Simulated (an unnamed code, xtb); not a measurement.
**C7H14: 9 structures ranked**

9 gas-phase structures of C7H14, from a drawn sample of its isomers (lower ones may exist). Each was relaxed with GFN2-xTB; where two conformers were screened, the lower at r2SCAN-D4/def2-SVP is listed:

A. `C[C@H]1[C@H](C)C[C@@H]1C`, a singlet
B. `C1CCCCCC1`, a singlet
C. `CC1CCCCC1`, a singlet
D. `C=C(C)CC(C)C`, a singlet
E. `CC/C=C(/C)CC`, a singlet
F. `CC/C=C(\C)CC`, a singlet
G. `CC(C)=CC(C)C`, a singlet
H. `CC1(C)CCCC1`, a singlet
I. `CC[C@@H]1CC[C@@H]1C`, a singlet

**Question.** Estimate their order in r2SCAN-D4/def2-SVP energy at these geometries, lowest first.

**Answer.** Calculated order at r2SCAN-D4/def2-SVP: C (0.0), H (4.6), B (6.2), G (19.2), D (20.6), E (21.0), A (21.0), F (21.4), I (24.8) kcal/mol. Less than 1 kcal/mol parts D and E; E and A; A and F, so the order within those pairs means little.

Energies above the lowest of each column, in kcal/mol; the last columns are at B3LYP/def2-SVP geometries and were run for some of them only (a dash: not run or not comparable):

```json
{"structure": "C", "GFN2-xTB": "0.0", "HF/STO-3G": "0.0", "r2SCAN-D4/def2-SVP": "0.0", "B3LYP/def2-SVP": "0.0", "CCSD(T)/def2-SVP + ΔMP2/def2-TZVPP": "0.0"}
{"structure": "H", "GFN2-xTB": "1.3", "HF/STO-3G": "4.1", "r2SCAN-D4/def2-SVP": "4.6", "B3LYP/def2-SVP": "5.0", "CCSD(T)/def2-SVP + ΔMP2/def2-TZVPP": "2.2"}
{"structure": "B", "GFN2-xTB": "6.7", "HF/STO-3G": "6.5", "r2SCAN-D4/def2-SVP": "6.2", "B3LYP/def2-SVP": "5.1", "CCSD(T)/def2-SVP + ΔMP2/def2-TZVPP": "6.7"}
{"structure": "G", "GFN2-xTB": "25.1", "HF/STO-3G": "45.5", "r2SCAN-D4/def2-SVP": "19.2", "B3LYP/def2-SVP": "14.4", "CCSD(T)/def2-SVP + ΔMP2/def2-TZVPP": "15.6"}
{"structure": "D", "GFN2-xTB": "26.8", "HF/STO-3G": "47.7", "r2SCAN-D4/def2-SVP": "20.6", "B3LYP/def2-SVP": "16.3", "CCSD(T)/def2-SVP + ΔMP2/def2-TZVPP": "16.1"}
{"structure": "E", "GFN2-xTB": "26.7", "HF/STO-3G": "46.2", "r2SCAN-D4/def2-SVP": "21.0", "B3LYP/def2-SVP": "15.6", "CCSD(T)/def2-SVP + ΔMP2/def2-TZVPP": "17.6"}
{"structure": "A", "GFN2-xTB": "14.2", "HF/STO-3G": "23.7", "r2SCAN-D4/def2-SVP": "21.0", "B3LYP/def2-SVP": "18.0", "CCSD(T)/def2-SVP + ΔMP2/def2-TZVPP": "19.2"}
{"structure": "F", "GFN2-xTB": "27.1", "HF/STO-3G": "46.5", "r2SCAN-D4/def2-SVP": "21.4", "B3LYP/def2-SVP": "–", "CCSD(T)/def2-SVP + ΔMP2/def2-TZVPP": "–"}
{"structure": "I", "GFN2-xTB": "18.1", "HF/STO-3G": "27.3", "r2SCAN-D4/def2-SVP": "24.8", "B3LYP/def2-SVP": "–", "CCSD(T)/def2-SVP + ΔMP2/def2-TZVPP": "–"}
```

Every level run on C puts it lowest or level with the lowest. Flexible structures stand in one conformer each, not always the lowest. Frequencies (GFN2-xTB) were run for A, B, C, D, E, G, H alone. ΔMP2 is the change of the MP2 energy from the smaller to the larger basis.

Over these structures GFN2-xTB departs from r2SCAN-D4/def2-SVP by 4.5 kcal/mol on average once a common shift is removed. The r2SCAN-D4/def2-SVP energy: about 2.8 s on a shared host (unnamed code).

Hardware used for the timed runs behind this: 4 threads of Intel Xeon Platinum 8259CL (Skylake/Cascade Lake). The machines were shared with other jobs. The unnamed code was a development build.
